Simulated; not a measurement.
The numbers below are computed, except where a source is named.
All-electron atom: Sn I in [Kr] 4d10 5s2 5p2.

Code: a radial shooting solver on a logarithmic mesh with Libxc functionals. Model: scalar-relativistic Kohn-Sham, r2SCAN, spin-polarised, spherical densities, finite nucleus; open shells are filled with parallel spins first (spin-orbit coupling, left out, can overturn this in heavy ions); meta-GGA in the generalised Kohn-Sham scheme; Fermi nuclear charge, rms radius 4.6519 fm.

Energy parts (hartree):
total: -6177.91379
kinetic: 6450.20085
electron-nucleus: -14938.89560
Hartree: 2476.15016
exchange-correlation: -165.36920

Orbitals (lengths in bohr, moments of r in powers of bohr):
| orbital | occ. | eigenvalue (hartree) | <r^4> |
|---|---|---|---|
| 1s up | 1 | -1068.191 | 3.412e-06 |
| 1s down | 1 | -1068.189 | 3.412e-06 |
| 2s down | 1 | -161.8251 | 0.0005928 |
| 2s up | 1 | -161.8250 | 0.0005928 |
| 2p up | 3 | -145.1605 | 0.0004272 |
| 2p down | 3 | -145.1596 | 0.0004272 |
| 3s up | 1 | -31.45519 | 0.02625 |
| 3s down | 1 | -31.45432 | 0.02625 |
| 3p up | 3 | -25.96977 | 0.02787 |
| 3p down | 3 | -25.96857 | 0.02786 |
| 3d up | 5 | -17.54192 | 0.02552 |
| 3d down | 5 | -17.54078 | 0.02552 |
| 4s up | 1 | -5.04910 | 0.8630 |
| 4s down | 1 | -5.04636 | 0.8637 |
| 4p up | 3 | -3.38551 | 1.258 |
| 4p down | 3 | -3.38333 | 1.254 |
| 4d up | 5 | -0.97354 | 3.985 |
| 4d down | 5 | -0.96814 | 3.756 |
| 5s up | 1 | -0.42232 | 74.80 |
| 5s down | 1 | -0.36101 | 67.63 |
| 5p up | 2 | -0.16163 | 232.6 |
| 5p down | 0 | -0.08282 | 173.8 |

The highest occupied level is 5p up at -4.398 eV. Spin moment in Bohr magnetons: 2. The density falls to 0.001 e/bohr^3 at r = 4.71 bohr. Summed over all electrons, <r^2> = 60.16 bohr^2, which gives a Langevin (diamagnetic) susceptibility term of -47.6 x 10^-6 cm^3/mol.

Run time: the calculation behind this needed 0.35 s (wall time) on one thread (processor not recorded).
